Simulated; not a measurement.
Rn3+, 83 electrons, occupied as [Hg] 6p3.

Method: scalar-relativistic Kohn-Sham, LDA (Slater exchange, Perdew-Wang correlation), spin-polarised, spherical densities, finite nucleus; open shells are filled with parallel spins first (spin-orbit coupling, left out, can overturn this in heavy ions); Fermi nuclear charge, rms radius 5.6915 fm; computed with a radial shooting solver on a logarithmic mesh with Libxc functionals.

Energy parts (eV):
total: -640364.11
kinetic: 733557.84
electron-nucleus: -1603786.95
Hartree: 240921.84
exchange-correlation: -11056.84

Orbitals (lengths in bohr, moments of r in powers of bohr):
| orbital | occ. | eigenvalue (eV) | <r> | <r^4> |
|---|---|---|---|---|
| 1s up | 1 | -98508.62 | 0.01505 | 2.790e-07 |
| 1s down | 1 | -98508.53 | 0.01505 | 2.790e-07 |
| 2s up | 1 | -17967.47 | 0.06330 | 0.00003943 |
| 2s down | 1 | -17967.42 | 0.06330 | 0.00003943 |
| 2p up | 3 | -15254.01 | 0.05801 | 0.00003378 |
| 2p down | 3 | -15253.95 | 0.05801 | 0.00003378 |
| 3s up | 1 | -4430.248 | 0.1633 | 0.001403 |
| 3s down | 1 | -4430.192 | 0.1633 | 0.001403 |
| 3p up | 3 | -3662.617 | 0.1660 | 0.001601 |
| 3p down | 3 | -3662.556 | 0.1660 | 0.001601 |
| 3d up | 5 | -2923.953 | 0.1506 | 0.001229 |
| 3d down | 5 | -2923.896 | 0.1506 | 0.001229 |
| 4s up | 1 | -1079.306 | 0.3570 | 0.02967 |
| 4s down | 1 | -1079.218 | 0.3569 | 0.02967 |
| 4p up | 3 | -827.7810 | 0.3819 | 0.04025 |
| 4p down | 3 | -827.6860 | 0.3819 | 0.04024 |
| 4d up | 5 | -550.7734 | 0.3990 | 0.05239 |
| 4d down | 5 | -550.6695 | 0.3989 | 0.05237 |
| 4f up | 7 | -248.6309 | 0.4071 | 0.07188 |
| 4f down | 7 | -248.5196 | 0.4071 | 0.07181 |
| 5s up | 1 | -233.0817 | 0.7682 | 0.6189 |
| 5s down | 1 | -232.8459 | 0.7680 | 0.6176 |
| 5p up | 3 | -159.2796 | 0.8700 | 1.055 |
| 5p down | 3 | -159.0080 | 0.8690 | 1.046 |
| 5d up | 5 | -77.6943 | 1.073 | 2.727 |
| 5d down | 5 | -77.1661 | 1.066 | 2.635 |
| 6s up | 1 | -52.0733 | 1.777 | 17.67 |
| 6s down | 1 | -50.1584 | 1.765 | 17.40 |
| 6p up | 3 | -35.7542 | 2.151 | 38.45 |
| 6p down | 0 | -33.6062 | 2.161 | 40.04 |

The highest occupied level is 6p up at -35.754 eV. Spin moment in Bohr magnetons: 3. For comparison, the ionisation energy in NIST's Atomic Spectra Database is 37 eV (theoretical). In exact Kohn-Sham theory the highest level is minus the ionisation energy, but local and semilocal functionals leave it too shallow, through self-interaction and a potential that decays too fast; potentials with the right tail come closer. The spin density at the nucleus is -21.35 e/bohr^3 (1s -1.81, 2s 0.50, 3s 0.39, 4s -0.08, 5s -0.41, 6s -19.93).

Run time: the calculation behind this took 0.3 s of wall time on one thread (processor not recorded).
